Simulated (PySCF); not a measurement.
Someone meant to run DF-MP2/def2-SVP (PySCF) on CH5N, charge +1, doublet, geometry from GFN2-xTB (a state made from the parent by changing its charge; the spin is typed, not shown lowest).

PySCF was given this input:
```python
from pyscf import gto, scf, mp

mol = gto.Mole()
mol.atom = '''
    C    -0.669206    0.087840    0.002323
    N     0.687021   -0.111315   -0.014297
    H    -1.224626   -0.712518   -0.487897
    H    -0.942811    1.079228   -0.425973
    H    -1.045985    0.254503    1.037411
    H     1.100847   -0.931003   -0.447075
    H     1.318665    0.561957    0.409675
'''
mol.basis = 'def2-svp'
mol.charge = 1
mol.spin = 1
mol.verbose = 4
mol.build()

mf = scf.UHF(mol)
mf = mf.density_fit(auxbasis='def2-universal-jkfit')
mf.kernel()

pt = mp.MP2(mf, frozen=2)
pt.kernel()
print('E(MP2) = %.10f' % pt.e_corr)
```

The log (banner, timings and long lists left out):

```
PySCF version 2.14.0

[INPUT] verbose = 4
[INPUT] num. atoms = 7
[INPUT] num. electrons = 17
[INPUT] charge = 1
[INPUT] spin (= nelec alpha-beta = 2S) = 1
[INPUT] symmetry False subgroup None
[INPUT] Mole.unit = angstrom
[INPUT] Symbol           X                Y                Z      unit          X                Y                Z       unit  Magmom
[INPUT]  1 C     -0.669206000000   0.087840000000   0.002323000000 AA   -1.264616060916   0.165993542782   0.004389833787 Bohr   0.0
[INPUT]  2 N      0.687021000000  -0.111315000000  -0.014297000000 AA    1.298281531825  -0.210354863556  -0.027017414403 Bohr   0.0
[INPUT]  3 H     -1.224626000000  -0.712518000000  -0.487897000000 AA   -2.314207745022  -1.346463878823  -0.921991706997 Bohr   0.0
[INPUT]  4 H     -0.942811000000   1.079228000000  -0.425973000000 AA   -1.781654577227   2.039445345962  -0.804972306459 Bohr   0.0
[INPUT]  5 H     -1.045985000000   0.254503000000   1.037411000000 AA   -1.976625180403   0.480940967880   1.960422668611 Bohr   0.0
[INPUT]  6 H      1.100847000000  -0.931003000000  -0.447075000000 AA    2.080299335049  -1.759340691148  -0.844849307140 Bohr   0.0
[INPUT]  7 H      1.318665000000   0.561957000000   0.409675000000 AA    2.491915700050   1.061944823782   0.774173550081 Bohr   0.0

nuclear repulsion = 42.9616631412144
number of shells = 27
number of NR pGTOs = 83
number of NR cGTOs = 53
basis = def2-svp
ecp = {}

******** <class 'pyscf.df.df_jk.DFUHF'> ********
method = DFUHF
initial guess = minao
damping factor = 0
level_shift factor = 0
DIIS = <class 'pyscf.scf.diis.CDIIS'>
diis_start_cycle = 1
diis_space = 8
diis_damp = 0
SCF conv_tol = 1e-09
SCF conv_tol_grad = None
SCF max_cycles = 50
direct_scf = False
number electrons alpha = 9  beta = 8
Set gradient conv threshold to 3.16228e-05
******** <class 'pyscf.df.df.DF'> ********
auxbasis = def2-universal-jkfit
init E= -95.2804006613829

cycle= 1 E= -94.7762397790113  delta_E= 0.504  |g|= 0.335  |ddm|= 1.59
cycle= 2 E= -94.8445474050814  delta_E= -0.0683  |g|= 0.143  |ddm|= 0.427
cycle= 3 E= -94.8563272725805  delta_E= -0.0118  |g|= 0.0473  |ddm|= 0.135
cycle= 4 E= -94.8594422091434  delta_E= -0.00311  |g|= 0.0205  |ddm|= 0.0746
cycle= 5 E= -94.860382751927  delta_E= -0.000941  |g|= 0.0114  |ddm|= 0.0348
cycle= 6 E= -94.8606769830713  delta_E= -0.000294  |g|= 0.00312  |ddm|= 0.0278
cycle= 7 E= -94.860693816148  delta_E= -1.68e-05  |g|= 0.00106  |ddm|= 0.00662
cycle= 8 E= -94.8606956551715  delta_E= -1.84e-06  |g|= 0.000376  |ddm|= 0.00243
cycle= 9 E= -94.8606959280139  delta_E= -2.73e-07  |g|= 0.000129  |ddm|= 0.000947
cycle= 10 E= -94.8606959608788  delta_E= -3.29e-08  |g|= 3.69e-05  |ddm|= 0.000344
cycle= 11 E= -94.8606959634558  delta_E= -2.58e-09  |g|= 1.56e-05  |ddm|= 8.63e-05
cycle= 12 E= -94.8606959639118  delta_E= -4.56e-10  |g|= 7.03e-06  |ddm|= 3.28e-05
Extra cycle  E= -94.8606959639751  delta_E= -6.34e-11  |g|= 4.5e-06  |ddm|= 8.72e-06
converged SCF energy = -94.8606959639751  <S^2> = 0.76504821  2S+1 = 2.014992

******** <class 'pyscf.mp.dfump2.DFUMP2'> ********
nocc = (np.int64(7), np.int64(6)), nmo = (51, 51)
frozen orbitals 2
E(DFUMP2) = -95.1462563190722  E_corr = -0.285560355097105
E(SCS-DFUMP2) = -95.1488012082568  E_corr = -0.288105244281682
E_corr(same-spin) = -0.0629621328863584
E_corr(oppo-spin) = -0.222598222210747
E(MP2) = -0.2855603551
```

Diagnose this run.

pt.e_corr was printed as the total energy. The run ends without an error and prints the correlation energy, -0.28556 Eh, under the name of the total, which is -95.14626 Eh. Mend: pt.e_tot.
```diff
 pt.kernel()
-print('E(MP2) = %.10f' % pt.e_corr)
+print('E(MP2) = %.10f' % pt.e_tot)
```
